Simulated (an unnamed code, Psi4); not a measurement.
Molecule: C4H8O, charge 0, multiplicity 1. SMILES: CC(C)C=O
Coordinates optimised at B3LYP-D3(BJ)/def2-TZVP (unnamed code):
```xyz
13

C     -0.9868    -1.0345    -0.5714
C      0.2349    -0.1271    -0.5322
C      1.5114    -0.8618    -0.0973
C      0.0326     1.0792     0.3547
O     -0.9610     1.3209     0.9886
H     -1.1896    -1.4491     0.4171
H     -1.8755    -0.4871    -0.8844
H     -0.8250    -1.8619    -1.2638
H      0.4211     0.2867    -1.5337
H      1.7453    -1.6630    -0.7989
H      2.3703    -0.1888    -0.0571
H      1.3812    -1.3061     0.8917
H      0.9065     1.7668     0.3973
```
Charge 0, spin multiplicity 1.

Quantity: vertical triplet-singlet gap, E(triplet) - E(singlet), in eV. Set-up: six Cartesian d functions in 6-31G* and its kin unless marked 5d; no spin-orbit coupling; UHF or UKS for open shells; 6-311+G** with 5d; each state is the SCF solution reached for its charge and spin; non-relativistic; dispersion terms only where a functional's name holds one; valence correlation only. Ab initio and DFT rows: single points at B3LYP-D3(BJ) geometries (unnamed code). Levels can end on unlike triplets.

```tsv
level	program	vertical triplet-singlet gap, E(triplet) - E(singlet) (eV)
HF/6-31G*	unnamed code	3.06
HF/6-311+G**	unnamed code	3.01
PBE/6-311+G**	unnamed code	3.64
B3LYP/3-21G	unnamed code	3.73
B3LYP/6-31G*	unnamed code	3.78
B3LYP/6-311+G**	unnamed code	3.69
wB97X-D/6-31G*	Psi4	3.85
MP2/6-31G*	unnamed code	4.50
MP2/6-311+G**	unnamed code	4.39
PBE/def2-TZVPD	unnamed code	3.62
PBE0/def2-TZVPD	unnamed code	3.60
wB97M-V/def2-TZVPD	unnamed code	3.85
```

No value to compare with is used here. The 9 habitual levels span 3.01 (HF/6-311+G**) to 4.50 eV (MP2/6-31G*); PBE/def2-TZVPD gives 3.62.

The levels are drawn from those run, B3LYP/6-31G* more often than the rest, none by its result; left out are runs that failed, that the program found above a lower state of the same kind, or whose <S^2> lies over 0.5 above the pure value.
